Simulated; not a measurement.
Reactions of C₂H₄BrFSi, SMILES `FC(Br)=C[SiH3]`.

Calculated with an electronic-structure code (gas phase, PBE0-D4/def2-TZVP geometries, no zero-point term in ΔE). CBS: MP2 limit from def2 TZ/QZ plus the TZ coupled-cluster correction, frozen cores. This one scheme is used for every species. Double bonds are as drawn, so ΔE can hold a change between cis and trans. DFT in def2-TZVPP. B3LYP here is the variant with VWN-RPA as its local correlation; programs differ in this. Elements past krypton have def2 core potentials. For Br, Ga, Te outer-core shells are correlated without core-valence functions, which leaves a few kJ/mol of doubt a bond. Scalar relativity is left out up to krypton. One conformer a species, not always the lowest.

| reaction | MP2/CBS(def2) (kJ/mol) | B2PLYP (kJ/mol) | PBE-D4 (kJ/mol) | B3LYP-D4 (kJ/mol) |
| --- | --- | --- | --- | --- |
| `F/C(Br)=C\[SiH3]` + `C[Si](O)(O)Br` → `C[Si](O)(Br)O[SiH3]` + `C=C(F)Br` | -98 | -98 | -82 | -100 |
| `F/C(Br)=C\[SiH3]` + NH₃ → `N/C(F)=C/[SiH3]` + HBr | -30 | -38 | -36 | -39 |
| `F/C(Br)=C\[SiH3]` + `NC(N)=O` → `NC(=O)N[SiH3]` + `C=C(F)Br` | -46 | -45 | -36 | -45 |
| `F/C(Br)=C\[SiH3]` + `[OH][GaH][SH]` → `[SiH3][O][GaH][SH]` + `C=C(F)Br` | -95 | -97 | -81 | -98 |
| `F/C(Br)=C\[SiH3]` + `[OH][Al]([SH])[SH]` → `[SiH3][O][Al]([SH])[SH]` + `C=C(F)Br` | -101 | -106 | -87 | -105 |
| `F/C(Br)=C\[SiH3]` + `ClC[TeH]` → `[SiH3][Te]CCl` + `C=C(F)Br` | -57 | -49 | -54 | -50 |
| `F/C(Br)=C\[SiH3]` + `CC(F)S` → `CC(F)S[SiH3]` + `C=C(F)Br` | -45 | -41 | -44 | -43 |

(1) Give the CCSD(T)/CBS values in the same order. (An estimate is asked.)

Largest T1 diagnostic: 0.014, for `[OH][GaH][SH]`.

## Answers

(1) The program gave: -99, -32, -47, -96, -103, -53, -44 kJ/mol.

Wall times of runs on species here (2 to 13 atoms): PBE-D4/def2-TZVPP single point (17 runs), 0.55 to 17 s each on 2 to 4 threads, plus one NVIDIA H100 GPU for one of the runs; PBE0-D4/def2-TZVP vibrational analysis (12 runs), 3.5 s to 4.3 min each on 2 to 4 threads, plus one NVIDIA H100 GPU for 2 of the runs. They ran on various AMD EPYC, Arm Neoverse and Intel Xeon processors (where recorded). Some hosts and some GPUs were shared, so the times are rough. The program was a development build.
